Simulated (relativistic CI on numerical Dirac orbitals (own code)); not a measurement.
Computed by Dirac-Coulomb-Breit CI, separate exchange-only KLI orbitals for each configuration, a model potential for QED, unscaled Slater integrals (own radial code, finite nucleus).

Configurations in the expansion (outside the closed core [Ar] 3d10): 4s2.4p5, 4s2.4p4.4d, 4s.4p6, 4s2.4p4.4f, 4s.4p5.4d, 4s.4p5.4f, 4s2.4p3.4d.4f, 4s.4p4.4d2, 4p6.4d, 4s2.4p4.5s, 4p6.4f, 4s.4p4.4f2, 4s2.4p3.4f.5s, 4s2.4p4.5p, 4p5.4d.4f, 4s.4p4.4d.5s, 4s2.4p4.5d, 4p6.5s, 4s.4p5.5s, 4s2.4p4.5f, 4s2.4p4.5g, 4s.4p5.5p, 4s2.4p4.6s, 4p5.4f.5s, 4s.4p5.5d, 4s2.4p4.6p, 4s.4p4.5s2, 4s2.4p3.4d2, 4s2.4p2.4d3, 4s2.4p2.4d2.4f, 4s.4p3.4d3, 4s.4p3.4d2.4f, 4s2.4p2.4d2.5s, 4p5.4d2, 4p4.4d3, 4p4.4d2.4f, 4p4.4d2.5s, 4s2.4p3.5s2, 4s2.4p2.4d.5s2, 4s2.4p2.4f.5s2, 4s.4p3.4d.5s2, 4s.4p3.4f.5s2, 4p5.4d.5s, 4p4.4d.4f.5s, 4p4.4d.5s2. Double excitations out of closed p, d and f shells are left out; levels of such configurations are missing from the list, as are those of other unlisted configurations, and high levels can miss mixing partners. These lack a partner that the ground configuration has and come out too high: 4s2.4p4.5p, 4s2.4p4.5d, 4s.4p5.5s, 4s2.4p4.5f, 4s2.4p4.5g.

At this charge energies of transitions that change n are usually good to better than 1 %, and those within a shell (Δn = 0) to a few per cent.

Outline of the computed level scheme of Lv LXXXII. Lowest level of each configuration: 4s2.4p5 2P°_3/2 at 0.000 eV; 4s2.4p4.4d 2D_3/2 at 310.024 eV; 4s2.4p3.4d2 4F°_3/2 at 632.516 eV; 4s2.4p4.4f 2F°_5/2 at 878.634 eV; 4s2.4p2.4d3 4F_3/2 at 965.624 eV.

Some strong electric-dipole decays among the lowest 45 levels: 4s2.4p4.4f 2G°_9/2 → 4s2.4p4.4d 2F_7/2 (7.8e+12 s⁻¹); 4s2.4p4.4d 2D_5/2 → 4s2.4p5 2P°_3/2 (6.1e+12 s⁻¹); 4s2.4p4.4f 4F°_7/2 → 4s2.4p4.4d 4D_5/2 (5.3e+12 s⁻¹); 4s2.4p4.4f 2F°_5/2 → 4s2.4p4.4d 2D_3/2 (5.0e+12 s⁻¹); 4s2.4p4.4d 2P_3/2 → 4s2.4p5 2P°_3/2 (4.2e+12 s⁻¹); 4s2.4p4.4f 2F°_5/2 → 4s2.4p4.4d 2D_3/2 (3.0e+12 s⁻¹); 4s2.4p4.4f 4D°_3/2 → 4s2.4p4.4d 4P_1/2 (2.6e+12 s⁻¹); 4s2.4p3.4d2 2P°_3/2 → 4s2.4p4.4d 2D_3/2 (2.5e+12 s⁻¹).

LS names give the leading component of a level, which can be under half, so a name can repeat, a term be missing and a line seem to break the LS rules.

Time and hardware: the calculation behind this took 16 s on one thread of Arm Neoverse V2. The host was shared with other jobs, which can slow a run.
